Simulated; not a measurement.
`B[O][GaH2]` + `Cl[SiH2][SnH3]` → `B[SiH](Cl)[SnH3]` + `[OH][GaH2]` at 298.15 K and 1 bar (formal exchange of groups at a B–O bond).

Calculated with an electronic-structure code (gas phase, PBE0-D4/def2-TZVP geometries, no zero-point term in ΔE). CCSD(T)/CBS is the MP2 limit (def2-TZVPP, def2-QZVPP) plus CCSD(T) − MP2 in def2-TZVPP, frozen cores. def2 core potentials past Kr. For Ga, Sn outer-core shells are correlated without core-valence functions, which leaves a few kJ/mol of doubt a bond. Scalar relativity is left out up to krypton.

| species | CCSD(T)/CBS energy (Eh) | H − E (kJ/mol) | S (J/(mol·K)) |
| --- | --- | --- | --- |
| `B[O][GaH2]` | -2026.35181 | 117.1 | 314.9 |
| `Cl[SiH2][SnH3]` | -965.91563 | 121.6 | 350.6 |
| `B[SiH](Cl)[SnH3]` | -991.28328 | 159.2 | 389.3 |
| `[OH][GaH2]` | -2000.92981 | 82.7 | 263.1 |

H − E and S are ideal-gas, rigid-rotor, harmonic terms from PBE0-D4/def2-TZVP, for one conformer and one mirror image of each species. 1 Eh = 2625.50 kJ/mol, R = 8.31446 J/(mol·K).

Q: By hand: ΔE, ΔH, ΔS and ΔG.

A: ΔE = (-991.28328) + (-2000.92981) − (-2026.35181) − (-965.91563) = 0.05435 Eh = 142.7 kJ/mol. Δ(H − E) = 159.2 + 82.7 − 117.1 − 121.6 = 3.2, so ΔH = 145.9 kJ/mol. ΔS = 389.3 + 263.1 − 314.9 − 350.6 = -13.1 J/(mol·K). ΔG = 145.9 − 298.15 × (-13.1)/1000 = 149.8 kJ/mol.

Q: By hand: the equilibrium constant, and the temperature at which ΔG would vanish if ΔH and ΔS stayed fixed.

A: log₁₀ K = −ΔG/(RT ln 10) = -26.2. ΔH and −TΔS have one sign here, so there is no such temperature.

The number of gas molecules stays the same, so ΔS is small and ΔH decides. A doubt of 5 kJ/mol in ΔE shifts log₁₀ K by 0.9 here. Other conformers and mirror images would add mixing entropy, several J/(mol·K) or more a flexible species. Modes under 60 cm⁻¹, often nearly free rotors, make the harmonic entropy too high. These are equilibria of isolated gas molecules and say nothing of rates. Largest T1 diagnostic: 0.016 (customary marks: 0.02 for closed shells, 0.045 for open ones).

Wall-clock times of runs on species here (5 to 10 atoms): PBE0-D4/def2-TZVPP single point (4 runs), 2.3 to 3.8 s each; MP2/def2-QZVPP single point (3 runs), 16 to 24 s each; PBE0-D4/def2-TZVP relaxation (4 runs), 13 s to 3 min each; PBE0-D4/def2-TZVP vibrational analysis (4 runs), 75 s to 2.3 min each. They ran on 2 to 4 threads of various Arm Neoverse processors (where recorded). Some hosts were shared, and the program was a development build.
